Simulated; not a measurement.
Stepwise reaction of `[CH3][W]([CH3])(=[O])=[S]` with ammonia, as a gas-phase model of exchange steps in deposition or etching. ΔE in kJ/mol; ΔG adds harmonic PBE0-D4 terms to CCSD(T)/CBS, at 1 bar.

Isolated molecules relaxed with PBE0-D4/def2-TZVP; ΔE leaves out vibrations. CCSD(T)/CBS adds triple-zeta CCSD(T) − MP2 to the extrapolated MP2 energy (def2 sets, frozen cores). This one scheme is used for every species. Functionals use def2-TZVPP. B3LYP here is the variant with VWN-RPA as its local correlation; programs differ in this. def2 core potentials past Kr. For W outer-core shells are correlated without core-valence functions, which leaves a few kJ/mol of doubt a bond. One conformer a species, not always the lowest.

```tsv
step	reaction	PBE-D4	B3LYP-D4	ωB97M-V	CCSD(T)/CBS	ΔG(500 K)
1	`[CH3][W]([CH3])(=[O])=[S]` + NH₃ → `[CH3][W]([NH2])(=[O])=[S]` + CH₄	-108.3	-113.6	-111.1	-109.6	-95.6
```

Q: Give the row of step 2, `[CH3][W]([NH2])(=[O])=[S]` + NH₃ → `[NH2][W]([NH2])(=[O])=[S]` + CH₄. (Best estimate.)

A: Computed: 
```json
{"step": "2", "reaction": "`[CH3][W]([NH2])(=[O])=[S]` + NH₃ → `[NH2][W]([NH2])(=[O])=[S]` + CH₄", "PBE-D4": "-78.9", "B3LYP-D4": "-82.5", "ωB97M-V": "-76.6", "CCSD(T)/CBS": "-73.8", "ΔG(500 K)": "-71.4"}
```

Q: By hand: ΔE of the 2 steps together at CCSD(T)/CBS.

A: (-109.6) + (-73.8) = -183.4 kJ/mol, or -91.7 kJ/mol a step.

In ΔE each step is higher than the one before. All are downhill at CCSD(T)/CBS. ΔG lies between -95.6 and -71.4 kJ/mol a step. PBE-D4 differs from CCSD(T)/CBS by -5.1 to 1.3 kJ/mol a step. Only this route is followed, and other bonds may react first. Isolated molecules leave out the surface, adducts and barriers. Largest T1 diagnostic: 0.023.

Wall-clock times of runs on species here (4 to 11 atoms): PBE-D4/def2-TZVPP single point (5 runs), 0.3 to 4.1 s each; B3LYP-D4/def2-TZVPP single point (5 runs), 0.4 to 7.5 s each; PBE0-D4/def2-TZVP relaxation (5 runs), 0.85 to 72 s each; CCSD(T)/def2-TZVPP single point (5 runs), 0.55 s to 8.9 min each. They ran on 2 to 4 threads of AMD EPYC 7R13 or Arm Neoverse V2 (where recorded). Some hosts were shared, so the times are rough. The program was a development build.
